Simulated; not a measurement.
Reactions of `C[O][Mg][Cl]`.

Computed with an electronic-structure code on PBE0-D4/def2-TZVP structures; ΔE is electronic, products minus reactants. CBS: MP2 limit from def2 TZ/QZ plus the TZ coupled-cluster correction, frozen cores. This one scheme is used for every species. Double bonds are as drawn, so ΔE can hold a change between cis and trans. DFT in def2-TZVPP. For Ge, Mg outer-core shells are correlated without core-valence functions, which leaves a few kJ/mol of doubt a bond. Scalar relativity is left out up to krypton. Each species was taken in one conformer, which may not be the lowest. Close contacts that the SMILES don't draw, and that count in the energies: Cl···B 2.30 Å in `CBC(C)Cl`.

| reaction | PBE0-D4 (kcal/mol) | CCSD(T)/CBS(def2) (kcal/mol) |
| --- | --- | --- |
| `C[O][Mg][Cl]` + `CC/C=C\CC` → `C[CH2][Mg][O]C` + `CC/C=C\Cl` | 58.3 | 59.2 |
| `C[O][Mg][Cl]` + `C[SiH2][NH][GeH3]` → `[CH3][Mg][Cl]` + `CO[SiH2][NH][GeH3]` | 4.3 | 4.3 |
| `C[O][Mg][Cl]` + H–F → `[F][Mg][Cl]` + CH₃OH | -14.2 | -13.0 |
| `C[O][Mg][Cl]` + `[F][Al]([F])[Cl]` → `[Cl][Mg][Cl]` + `C[O][Al]([F])[F]` | -13.4 | -12.5 |
| `C[O][Mg][Cl]` + `NO` → `CON` + `[OH][Mg][Cl]` | -4.1 | -4.5 |
| `C[O][Mg][Cl]` + `CO[SiH](F)[SiH3]` → `C[O][Mg][O]C` + `F[SiH]([SiH3])Cl` | 21.6 | 21.6 |
| `C[O][Mg][Cl]` + `CBC(C)N` → `C[O][Mg][NH2]` + `CBC(C)Cl` | 28.2 | 27.5 |
| `C[O][Mg][Cl]` + `O[SiH2][SiH2]O[SiH3]` → `[SiH3][O][Mg][Cl]` + `CO[SiH2][SiH2]O` | -4.0 | -5.0 |
| `C[O][Mg][Cl]` + H₂O → `[OH][Mg][Cl]` + CH₃OH | -0.1 | 0.3 |
| `C[O][Mg][Cl]` + silanol → `C[O][Mg][O][SiH3]` + HCl | 12.5 | 9.8 |

Largest T1 diagnostic: 0.012, for `CO[SiH](F)[SiH3]`.

Wall-clock times of runs on species here (2 to 18 atoms): PBE0-D4/def2-TZVPP single point (29 runs), 0.15 to 15 s each on 2 to 4 threads, plus one NVIDIA H100 GPU for 3 of the runs; PBE0-D4/def2-TZVP vibrational analysis (24 runs), 0.8 s to 4 min each on 2 to 4 threads. They ran on various AMD EPYC, Arm Neoverse and Intel Xeon processors (where recorded). Some hosts and some GPUs were shared with other jobs. The program was a development build.
